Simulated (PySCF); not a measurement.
A series of related molecules.

All values: PBE0/def2-SVPD (PySCF) at GFN2-xTB geometries, gas phase, one conformer each. Core orbitals are frozen in the response; Δα² is half the sum of the squared differences of the principal polarisabilities.

**Question.** Rank by HOMO–LUMO gap, highest first.
A. `C=CC1=C(O)C=CN=C1`
B. `Oc1ccnc(Cl)c1`
C. `c1c(O)ccnc1C`
D. `COc1cc(O)ccn1`
E. `O=COc1cc(O)ccn1`
F. `Oc1ccnnc1`

**Answer.** C (6.80 eV), B (6.68 eV), E (6.53 eV), D (6.40 eV), A (5.71 eV), F (5.36 eV).

**Question.** Rank by polarisability anisotropy Δα, highest first.
A. `[CH3:1][c:2]1[cH:3][c:4]([OH:5])[cH:6][cH:7][n:8]1` with C3–C4–O5–H 180° (4-hydroxy-2-methylpyridine)
B. `[NH2:1][c:2]1[cH:3][n:4][cH:5][cH:6][c:7]1[OH:8]` with C6–C7–O8–H 2°
C. `[CH3:1][S:2][c:3]1[cH:4][c:5]([OH:6])[cH:7][cH:8][n:9]1` with C1–S2–C3–C4 180°, C4–C5–O6–H 0°
D. `[CH3:1][O:2][c:3]1[cH:4][c:5]([OH:6])[cH:7][cH:8][n:9]1` with C1–O2–C3–C4 180°, C4–C5–O6–H 0°
E. `[O:1]=[CH:2][O:3][c:4]1[cH:5][c:6]([OH:7])[cH:8][cH:9][n:10]1` with O1–C2–O3–C4 0°, C2–O3–C4–C5 -21°, C5–C6–O7–H 1°
F. `[N:1]#[C:2][c:3]1[cH:4][c:5]([OH:6])[cH:7][cH:8][n:9]1` with C4–C5–O6–H 0°

**Answer.** C (10.35 Å³), F (9.00 Å³), E (8.29 Å³), D (7.89 Å³), B (7.26 Å³), A (7.00 Å³).

All values together:

```json
{"SMILES": "Oc1ccnnc1", "formula": "C4H4N2O", "μ (D)": "3.80", "HOMO (eV)": "-6.66", "LUMO (eV)": "-1.30", "α (Å³)": "9.15", "Δα (Å³)": "5.52", "electrons": "50", "α per electron (Å³)": "0.183"}
{"SMILES": "O[SiH2]c1ccncc1", "formula": "C5H7NOSi", "μ (D)": "1.61", "HOMO (eV)": "-7.41", "LUMO (eV)": "-1.38", "α (Å³)": "13.40", "Δα (Å³)": "6.65", "electrons": "66", "α per electron (Å³)": "0.203"}
{"SMILES": "Oc1ccncc1F", "formula": "C5H4FNO", "μ (D)": "1.60", "HOMO (eV)": "-7.63", "LUMO (eV)": "-0.81", "α (Å³)": "9.89", "Δα (Å³)": "5.92", "electrons": "58", "α per electron (Å³)": "0.170"}
{"SMILES": "COc1cc(O)ccn1", "formula": "C6H7NO2", "μ (D)": "1.16", "HOMO (eV)": "-6.86", "LUMO (eV)": "-0.46", "α (Å³)": "12.67", "Δα (Å³)": "7.89", "electrons": "66", "α per electron (Å³)": "0.192"}
{"SMILES": "O=COc1cc(O)ccn1", "formula": "C6H5NO3", "μ (D)": "1.44", "HOMO (eV)": "-7.64", "LUMO (eV)": "-1.11", "α (Å³)": "12.82", "Δα (Å³)": "8.29", "electrons": "72", "α per electron (Å³)": "0.178"}
{"SMILES": "CSc1cc(O)ccn1", "formula": "C6H7NOS", "μ (D)": "0.91", "HOMO (eV)": "-6.32", "LUMO (eV)": "-0.61", "α (Å³)": "15.42", "Δα (Å³)": "10.35", "electrons": "74", "α per electron (Å³)": "0.208"}
{"SMILES": "N#Cc1cc(O)ccn1", "formula": "C6H4N2O", "μ (D)": "5.21", "HOMO (eV)": "-8.12", "LUMO (eV)": "-1.96", "α (Å³)": "12.42", "Δα (Å³)": "9.00", "electrons": "62", "α per electron (Å³)": "0.200"}
{"SMILES": "C=Cc1cnccc1O", "formula": "C7H7NO", "μ (D)": "2.65", "HOMO (eV)": "-7.03", "LUMO (eV)": "-1.32", "α (Å³)": "13.89", "Δα (Å³)": "9.67", "electrons": "64", "α per electron (Å³)": "0.217"}
{"SMILES": "Oc1ccnc(Cl)c1", "formula": "C5H4ClNO", "μ (D)": "4.20", "HOMO (eV)": "-7.60", "LUMO (eV)": "-0.92", "α (Å³)": "12.16", "Δα (Å³)": "8.11", "electrons": "66", "α per electron (Å³)": "0.184"}
{"SMILES": "Cc1cc(O)ccn1", "formula": "C6H7NO", "μ (D)": "2.15", "HOMO (eV)": "-7.29", "LUMO (eV)": "-0.49", "α (Å³)": "11.84", "Δα (Å³)": "7.00", "electrons": "58", "α per electron (Å³)": "0.204"}
{"SMILES": "Nc1cnccc1O", "formula": "C5H6N2O", "μ (D)": "3.07", "HOMO (eV)": "-6.10", "LUMO (eV)": "-0.33", "α (Å³)": "11.53", "Δα (Å³)": "7.26", "electrons": "58", "α per electron (Å³)": "0.199"}
```

Conformers: `[OH:1][c:2]1[cH:3][cH:4][n:5][n:6][cH:7]1` with H–O1–C2–C3 180°; `[OH:1][SiH2:2][c:3]1[cH:4][cH:5][n:6][cH:7][cH:8]1` with H–O1–Si2–C3 -57°, O1–Si2–C3–C4 -55°; `[OH:1][c:2]1[cH:3][cH:4][n:5][cH:6][c:7]1[F:8]` with H–O1–C2–C3 180°; `[CH3:1][O:2][c:3]1[cH:4][c:5]([OH:6])[cH:7][cH:8][n:9]1` with C1–O2–C3–C4 180°, C4–C5–O6–H 0°; `[O:1]=[CH:2][O:3][c:4]1[cH:5][c:6]([OH:7])[cH:8][cH:9][n:10]1` with O1–C2–O3–C4 0°, C2–O3–C4–C5 -21°, C5–C6–O7–H 1°; `[CH3:1][S:2][c:3]1[cH:4][c:5]([OH:6])[cH:7][cH:8][n:9]1` with C1–S2–C3–C4 180°, C4–C5–O6–H 0°; `[N:1]#[C:2][c:3]1[cH:4][c:5]([OH:6])[cH:7][cH:8][n:9]1` with C4–C5–O6–H 0°; `[CH2:1]=[CH:2][c:3]1[cH:4][n:5][cH:6][cH:7][c:8]1[OH:9]` with C1–C2–C3–C4 -33°, C7–C8–O9–H 178°; `[OH:1][c:2]1[cH:3][cH:4][n:5][c:6]([Cl:7])[cH:8]1` with H–O1–C2–C3 0°; `[CH3:1][c:2]1[cH:3][c:4]([OH:5])[cH:6][cH:7][n:8]1` with C3–C4–O5–H 180°; `[NH2:1][c:2]1[cH:3][n:4][cH:5][cH:6][c:7]1[OH:8]` with C6–C7–O8–H 2°.

**Question.** How closely does the mean polarisability follow the number of electrons in this set?

**Answer.** The correlation coefficient is 0.86; α per electron runs from 0.170 to 0.217 Å³.

Time and hardware: 11 timed runs behind this (TDDFT PBE0/def2-SVPD; inputs of 11 to 16 atoms) took 21 to 74 s of wall time each (median 43 s), on one thread of Arm Neoverse V1. The hosts were shared with other jobs.
